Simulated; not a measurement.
Consider the formal exchange of groups at a C–S bond: `O=C(S)[SeH]` + `N[SiH3]` → `N[SiH2]C(=O)[SeH]` + H₂S.

Computed with an electronic-structure code on PBE0-D4/def2-TZVP structures; ΔE is electronic, products minus reactants. CCSD(T)/CBS adds triple-zeta CCSD(T) − MP2 to the extrapolated MP2 energy (def2 sets, frozen cores). This one scheme is used for every species. Functionals use def2-TZVPP. B3LYP here is the variant with VWN-RPA as its local correlation; programs differ in this. For Se outer-core shells are correlated without core-valence functions, which leaves a few kJ/mol of doubt a bond. Scalar relativity is left out up to krypton. One conformer a species, not always the lowest.

Question: Is it downhill or uphill in electronic energy at CCSD(T)/CBS, and by how much? (Best estimate.)

Answer: the program gave: Downhill: ΔE = -26.6 kJ/mol.

Question: What do these levels give: PBE-D4, PBE0-D4, B3LYP-D4, B2PLYP, CCSD(T)/def2-TZVPP, HF/CBS(def2)? (Best estimate.)

Answer: The calculation gave: PBE-D4 -19.7, PBE0-D4 -21.2, B3LYP-D4 -22.7, B2PLYP -21.0, CCSD(T)/def2-TZVPP -26.1, HF/CBS(def2) -23.5 kJ/mol.

Largest T1 diagnostic among the species: 0.015.

Wall times of runs on species here (3 to 10 atoms): PBE-D4/def2-TZVPP single point (4 runs), 0.2 to 3.1 s each; CCSD(T)/def2-TZVPP single point (4 runs), 0.3 s to 2.4 min each. They ran on 2 to 4 threads of various Arm Neoverse and Intel Xeon processors (where recorded). Some hosts were shared, and the program was a development build.
